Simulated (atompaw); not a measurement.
N: PAW (atompaw) pseudisation with PBE, scalar-relativistic reference atom.

Input for atompaw 4.2.0.5:

```
N 7
GGA-PBE scalarrelativistic loggrid 1500 logderivrange -4 5 226
2 2 0 0 0 0
2 1 2
0 0 0
c
v
v
1
2.30 2.00 2.00 2.00
y
-0.7
n
y
0.85
n
custom polynom gramschmidtortho besselshape
bessel
0.75
0.75
2.30
2.30
PWSCFOUT
UPFDX 0.0125d0 UPFXMIN -7.d0 UPFZMESH 7.d0
END
```

Command:

```bash
atompaw < N.input > N.log
```

Output (summary file):

```
Completed calculations for N (AE)

 Exchange-correlation type: GGA, Perdew-Burke-Ernzerhof

 Radial integration grid is logarithmic
 r0 =   1.0695298E-03 h =   7.4867086E-03   n =      1500 rmax =   8.0000000E+01

 Scalar relativistic calculation

 AEatom converged in  20 iterations
   nz     =   7.00
   delta  =       3.940912037725E-17

 All Electron Orbital energies:
  n  l      occupancy      energy
  1  0      2.0000000E+00 -2.9522888E+01
  2  0      2.0000000E+00 -2.3859282E+00
  2  1      2.0000000E+00 -1.5205591E+00

 Total energy
   Total                    :     -107.90714216633909

 ---
 Completed calculations for N (SC)

 Exchange-correlation type: GGA, Perdew-Burke-Ernzerhof

 Radial integration grid is logarithmic
 r0 =   1.0695298E-03 h =   7.4867086E-03   n =      1500 rmax =   8.0000000E+01

 Scalar relativistic calculation

 SCatom converged in   1 iterations
   nz     =   7.00
   delta  =       2.361442447033E-17

 Valence Electron Orbital energies:
  n  l      occupancy      energy
   2  0      2.0000000E+00 -2.3859282E+00
   2  1      2.0000000E+00 -1.5205591E+00

 Total energy
   Total                    :     -107.90714216568045
   Valence                  :      -26.60940282323223

 PAW parameters:
       lmax =            1
         rc =    2.2999220081810359
        irc =         1026
   rc_shape =    2.0098244292490062
    rc_vloc =    2.0098244292490062
    rc_core =    2.0098244292490062
   Vloc: truncated form - Vps(r)=A.sin(qr)/r for r<rc
   Projector type: polynomial pseudization + Gram-Schmidt ortho.
   Bessel compensation charge shape zeroed at   2.0098E+00

 Number of basis functions     4
 No.   n  nodes  l      Energy         Cp coeff         Occ
  1    2    1    0   -0.2385928E+01  0.1000000E+01  0.2000000E+01
  2  999    2    0   -0.7000000E+00  0.3906397E-01  0.0000000E+00
  3    2    0    1   -0.1520559E+01  0.1000000E+01  0.2000000E+01
  4  999    1    1    0.8500000E+00  0.2028805E+00  0.0000000E+00

 Eigenvalues of overlap operator (in the basis of projectors):
    1        6.73168978E-01
    2        1.56102340E+00
    3        1.21002286E+01
    4        2.53648042E+01

 Orbital leakage outside PAW augmentation regions
   orb  is_core?  %out_of_sphere
   1 0    T           0.00
   2 0    F           4.59
   2 1    F           7.67

 Summary of PAW energies
   Total valence energy     :    -26.60940274793064
   Smooth energy            :      8.91009818725994
   One center               :    -35.51950093519058
   Smooth kinetic           :      5.43960111980446
   Vloc energy              :      2.74708820633001
   Smooth exch-corr         :     -2.35807337347818
   One-center xc            :    -10.01409556195271
```

The run took about 1.1 s on one core of a shared server CPU.
